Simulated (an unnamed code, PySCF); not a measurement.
C3H6OSi, SMILES O1C[SiH2]C=C1.

Geometry optimised at PBE0-D3(BJ)/def2-SVP. This is a generated structure with no PubChem entry under its InChIKey; it may be hypothetical. One conformer was computed; it need not be the lowest.

Vertical ionisation energy (IE) and electron affinity (EA) in eV. Rows of orbital energies are one-electron estimates. Where ΔSCF, EOM or ADC give a negative EA the extra electron is unbound and the value depends on the basis.

```tsv
level	IE	EA
−ε(HOMO), −ε(LUMO), CAM-B3LYP/def2-TZVP (PySCF)	8.00	-1.27
−ε(HOMO), −ε(LUMO), PBE/def2-TZVP (PySCF)	5.53	0.86
ΔSCF, CAM-B3LYP/def2-SVPD (unnamed code), final states of multiplicity 2 and 2	8.87	-1.76
ΔSCF, PBE/def2-SVPD (unnamed code), final states of multiplicity 2 and 2	8.64	-1.45
```

Task: What vertical singlet–triplet gap does ΔSCF give with CAM-B3LYP/def2-SVPD (unnamed code) and with PBE/def2-SVPD (unnamed code)? (An estimate is asked for; the answer gives what the named calculation found.)

Result: 4.06 and 4.05 eV (triplet above singlet where positive).
